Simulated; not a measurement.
Values are calculated unless marked as measured or tabulated.
Trend from Rf to Hs: ionisation energy by Delta-SCF between NIST ground configurations, and size. Level of theory: Dirac Kohn-Sham, LDA (Slater exchange, Perdew-Wang correlation), spin-unpolarised, spherical densities, point nucleus; open shells fill j = l - 1/2 first (a radial shooting solver on a logarithmic mesh with Libxc functionals).

\begin{tabular}{lrrrrrrrr}
species & configuration & configuration of the ion & IE (eV) & NIST (eV) & kind & outermost & <r> outermost (bohr) & r at 0.001 e/bohr^3 (bohr) \\ \hline
Rf & [Rn] 5f14 6d2 7s2 & [Rn] 5f14 6d1 7s2 & 6.247 & 6.02 & theory & 7s1/2 & 3.29 & 4.94 \\
Db & [Rn] 5f14 6d3 7s2 & [Rn] 5f14 6d2 7s2 & 7.287 & 6.8 & theory & 7s1/2 & 3.14 & 4.87 \\
Sg & [Rn] 5f14 6d4 7s2 & [Rn] 5f14 6d3 7s2 & 8.288 & 7.8 & semi-emp. & 7s1/2 & 3.02 & 4.78 \\
Bh & [Rn] 5f14 6d5 7s2 & [Rn] 5f14 6d4 7s2 & 7.680 & 7.7 & semi-emp. & 7s1/2 & 2.90 & 4.70 \\
Hs & [Rn] 5f14 6d6 7s2 & [Rn] 5f14 6d5 7s2 & 8.600 & 7.6 & semi-emp. & 7s1/2 & 2.79 & 4.62 \\
\end{tabular}

Reference values: NIST Atomic Spectra Database (exp. = measured, semi-emp. = semi-empirical, theory = theoretical value adopted there). Spin polarisation and multiplet splitting are left out, so open shells lie too high by an amount that depends on their filling.

Beside tabulated values, note that spin-unpolarised runs miss the spin-polarisation part of the exchange energy of open shells.

Cost: 10 timed runs behind this took 0.24 to 0.28 s of wall time each (median 0.26 s), on one thread (processor not recorded).
